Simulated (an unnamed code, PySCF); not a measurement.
C3H9ClS2Si, singlet, geometry from GFN2-xTB, with bond 9-1 at 1.4 times its length. Base run: CASSCF(6,6)/STO-3G run with PySCF.

Here is a job for PySCF.
```python
from pyscf import gto, scf, mcscf
import numpy

mol = gto.Mole()
mol.atom = '''
    C     1.648531   -1.746390    0.986448
    S     0.876072   -0.238184    1.655664
    Si    0.023303    0.580088   -0.159053
    C    -0.696381    2.272694    0.296905
    Cl    1.416206    0.709766   -1.619637
    S    -1.475873   -0.797516   -0.895282
    C    -2.530120   -0.935623    0.587206
    H     2.052432   -2.289985    1.833559
    H     2.763547   -1.358093    0.030094
    H     0.899948   -2.345785    0.477223
    H    -1.322339    2.208377    1.181603
    H    -1.296820    2.669065   -0.516447
    H     0.097121    2.982870    0.506478
    H    -1.910805   -1.100106    1.463459
    H    -3.117626   -0.030300    0.698271
    H    -3.183998   -1.785244    0.423619
'''
mol.basis = 'sto-3g'
mol.charge = 0
mol.spin = 0
mol.verbose = 4
mol.build()

mf = scf.RHF(mol)
mf.kernel()
mc = mcscf.CASSCF(mf, 6, 6)
mc.fix_spin_(ss=0.0)
mc.kernel()
occ = numpy.linalg.eigvalsh(mc.fcisolver.make_rdm1(mc.ci, mc.ncas, mc.nelecas))[::-1]
ss = mc.fcisolver.spin_square(mc.ci, mc.ncas, mc.nelecas)[0]
print('natural occupations', occ.round(4), ' <S^2>', round(ss, 4))
```

Programs used: unnamed code, PySCF; a row that names a program was run with it.

The base run was repeated with changes; each row names its change, and settings that it needs were set with it.

```json
[
 {"change": "base", "ΔE vs base (kcal/mol)": "0.000", "natural occupations": "1.97 1.97 1.92 0.08 0.03 0.03", "<S^2> of the state": "0.00"},
 {"change": "correction = SC-NEVPT2", "ΔE vs base (kcal/mol)": "-132.8", "natural occupations": "1.97 1.97 1.92 0.08 0.03 0.03", "<S^2> of the state": "0.00"},
 {"change": "active space = 8 electrons, 6 orbitals", "ΔE vs base (kcal/mol)": "…", "natural occupations": "…", "<S^2> of the state": "0.00"},
 {"change": "start = MP2 natural orbitals", "ΔE vs base (kcal/mol)": "-4.81", "natural occupations": "1.97 1.97 1.92 0.08 0.03 0.03", "<S^2> of the state": "0.00"},
 {"change": "code = unnamed", "ΔE vs base (kcal/mol)": "…", "natural occupations": "-", "<S^2> of the state": "-"},
 {"change": "state_average = 2 states", "ΔE vs base (kcal/mol)": "27.69", "natural occupations": "-", "<S^2> of the state": "-"},
 {"change": "code = unnamed; correction = SC-NEVPT2, all electrons", "ΔE vs base (kcal/mol)": "-132.6", "natural occupations": "-", "<S^2> of the state": "-"},
 {"change": "active space = 2 electrons, 2 orbitals", "ΔE vs base (kcal/mol)": "37.22", "natural occupations": "1.97 0.03", "<S^2> of the state": "0.00"},
 {"change": "active space = 4 electrons, 3 orbitals", "ΔE vs base (kcal/mol)": "36.64", "natural occupations": "2.00 1.97 0.03", "<S^2> of the state": "0.00"},
 {"change": "orbitals = fixed (CASCI); correction = SC-NEVPT2", "ΔE vs base (kcal/mol)": "…", "natural occupations": "…", "<S^2> of the state": "0.00"},
 {"change": "fix_spin_ = off", "ΔE vs base (kcal/mol)": "0.000", "natural occupations": "1.97 1.97 1.92 0.08 0.03 0.03", "<S^2> of the state": "0.00"}
]
```

Question: What belongs in the gaps?

Answer: 
- active space = 8 electrons, 6 orbitals, ΔE vs base (kcal/mol): 26.47
- active space = 8 electrons, 6 orbitals, natural occupations: 2.00 2.00 1.98 1.97 0.03 0.02
- code = unnamed, ΔE vs base (kcal/mol): -2.82
- orbitals = fixed (CASCI); correction = SC-NEVPT2, ΔE vs base (kcal/mol): -120.1
- orbitals = fixed (CASCI); correction = SC-NEVPT2, natural occupations: 2.00 2.00 1.99 0.01 0.00 0.00

Active orbitals are taken around the Fermi level unless the row says otherwise; CASSCF can end in different local minima, and two programs can end on different orbitals. State-averaged rows give the lowest state.
